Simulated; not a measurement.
Species: S II. Configuration: [He] 2s2 2p5 3s2 3p3 4f1 (not the ground configuration).

Method: non-relativistic Kohn-Sham, PW91, spin-polarised, spherical densities, point nucleus; open shells are filled with parallel spins first; computed with a radial shooting solver on a logarithmic mesh with Libxc functionals.

Energy parts (eV):
part                      energy
total                 -10641.013
kinetic                10628.645
electron-nucleus      -24840.066
Hartree                 4226.041
exchange-correlation    -655.633

Orbitals (lengths in bohr, moments of r in powers of bohr):
[
 {"orbital": "1s up", "occ.": "1", "eigenvalue (eV)": "-2458.633", "<1/r>": "15.56", "<r>": "0.09729"},
 {"orbital": "1s down", "occ.": "1", "eigenvalue (eV)": "-2455.952", "<1/r>": "15.57", "<r>": "0.09720"},
 {"orbital": "2s up", "occ.": "1", "eigenvalue (eV)": "-256.4465", "<1/r>": "3.127", "<r>": "0.4695"},
 {"orbital": "2s down", "occ.": "1", "eigenvalue (eV)": "-252.1408", "<1/r>": "3.111", "<r>": "0.4710"},
 {"orbital": "2p up", "occ.": "3", "eigenvalue (eV)": "-204.9438", "<1/r>": "3.045", "<r>": "0.4264"},
 {"orbital": "2p down", "occ.": "2", "eigenvalue (eV)": "-199.9187", "<1/r>": "3.030", "<r>": "0.4288"},
 {"orbital": "3s up", "occ.": "1", "eigenvalue (eV)": "-41.0900", "<1/r>": "0.9312", "<r>": "1.486"},
 {"orbital": "3s down", "occ.": "1", "eigenvalue (eV)": "-36.7844", "<1/r>": "0.9213", "<r>": "1.509"},
 {"orbital": "3p up", "occ.": "3", "eigenvalue (eV)": "-29.1485", "<1/r>": "0.8361", "<r>": "1.618"},
 {"orbital": "3p down", "occ.": "0", "eigenvalue (eV)": "-25.0612", "<1/r>": "0.8159", "<r>": "1.670"},
 {"orbital": "3d up", "occ.": "0", "eigenvalue (eV)": "-12.3297", "<1/r>": "0.6155", "<r>": "2.048"},
 {"orbital": "3d down", "occ.": "0", "eigenvalue (eV)": "-9.2676", "<1/r>": "0.5602", "<r>": "2.304"},
 {"orbital": "4s up", "occ.": "0", "eigenvalue (eV)": "-9.5228", "<1/r>": "0.3351", "<r>": "4.004"},
 {"orbital": "4f up", "occ.": "1", "eigenvalue (eV)": "-2.6193", "<1/r>": "0.1333", "<r>": "8.456"}
]

The highest occupied level is 4f up at -2.619 eV. The configuration is held as typed, so some empty levels lie below it. Virial ratio -V/T = 2.00116. The electron density at the nucleus is 2692 e/bohr^3. The density falls to 0.001 e/bohr^3 at r = 3.38 bohr.

The run behind this took 0.12 s of wall time on one thread (processor not recorded).
